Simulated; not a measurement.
Reactions of F₂H₃NOSi (`N[Si](O)(F)F`).

Gas-phase electronic energies from the program, PBE0-D4/def2-TZVP geometries. CBS: MP2 limit from def2 TZ/QZ plus the TZ coupled-cluster correction, frozen cores. This one scheme is used for every species, atoms too. DFT in def2-TZVPP. B3LYP here is the variant with VWN-RPA as its local correlation; programs differ in this. No spin–orbit coupling; open shells (•) take unrestricted orbitals. Spin–orbit coupling would lower the free atoms: a little for F, O, Si. Each species was taken in one conformer, which may not be the lowest.

```json
{"reaction": "`N[Si](O)(F)F` + `[CH3]`• → `N[Si]([O])(F)F`• + CH₄", "r2SCAN-D4 (kJ/mol)": "47", "B3LYP-D4 (kJ/mol)": "43", "CCSD(T)/CBS(def2) (kJ/mol)": "75"}
{"reaction": "`N[Si](O)(F)F` + `F[C](F)F`• → `N[Si]([O])(F)F`• + `FC(F)F`", "r2SCAN-D4 (kJ/mol)": "51", "B3LYP-D4 (kJ/mol)": "47", "CCSD(T)/CBS(def2) (kJ/mol)": "68"}
{"reaction": "`N[Si](O)(F)F` → 2 F• + 3 H• + N• + O• + Si•", "r2SCAN-D4 (kJ/mol)": "3302", "B3LYP-D4 (kJ/mol)": "3290", "CCSD(T)/CBS(def2) (kJ/mol)": "3333"}
{"reaction": "`N[Si](O)(F)F` + H• → `N[Si]([O])(F)F`• + H₂", "r2SCAN-D4 (kJ/mol)": "49", "B3LYP-D4 (kJ/mol)": "48", "CCSD(T)/CBS(def2) (kJ/mol)": "87"}
{"reaction": "`N[Si](O)(F)F` + H₂ → `N[SiH](F)F` + H₂O", "r2SCAN-D4 (kJ/mol)": "105", "B3LYP-D4 (kJ/mol)": "98", "CCSD(T)/CBS(def2) (kJ/mol)": "97"}
{"reaction": "`N[Si](O)(F)F` → `[OH]`• + `N[Si](F)F`•", "r2SCAN-D4 (kJ/mol)": "568", "B3LYP-D4 (kJ/mol)": "569", "CCSD(T)/CBS(def2) (kJ/mol)": "601"}
{"reaction": "`N[Si](O)(F)F` + `O[SiH](O)O` → `O[SiH](O)O[Si](O)(F)F` + NH₃", "r2SCAN-D4 (kJ/mol)": "-66", "B3LYP-D4 (kJ/mol)": "-69", "CCSD(T)/CBS(def2) (kJ/mol)": "-67"}
{"reaction": "`N[Si](O)(F)F` + H₂O → `O[Si](O)(F)F` + NH₃", "r2SCAN-D4 (kJ/mol)": "-43", "B3LYP-D4 (kJ/mol)": "-41", "CCSD(T)/CBS(def2) (kJ/mol)": "-39"}
{"reaction": "`N[Si](O)(F)F` → `F[Si]F` + `NO`", "r2SCAN-D4 (kJ/mol)": "586", "B3LYP-D4 (kJ/mol)": "551", "CCSD(T)/CBS(def2) (kJ/mol)": "577"}
{"reaction": "`N[Si](O)(F)F` + H₂ → `N[SiH](O)F` + H–F", "r2SCAN-D4 (kJ/mol)": "148", "B3LYP-D4 (kJ/mol)": "140", "CCSD(T)/CBS(def2) (kJ/mol)": "138"}
```

Largest T1 diagnostic: 0.023, for `N[Si]([O])(F)F`•.

Wall times of runs on species here (2 to 12 atoms): PBE0-D4/def2-TZVPP single point (19 runs), 0.05 to 6 s each on 2 to 4 threads, plus one NVIDIA H100 GPU for one of the runs; r2SCAN-D4/def2-TZVPP single point (19 runs), 0.2 to 7 s each on 2 to 4 threads, plus one NVIDIA H100 GPU for one of the runs; CCSD(T)/def2-TZVPP single point (19 runs), 0.1 s to 4.5 min each on 2 to 4 threads, plus one NVIDIA H100 GPU for 4 of the runs; PBE0-D4/def2-TZVP vibrational analysis (18 runs), 0.15 s to 2.1 min each on 2 to 4 threads. They ran on various AMD EPYC and Arm Neoverse processors (where recorded). Some hosts and some GPUs were shared, and the program was a development build.
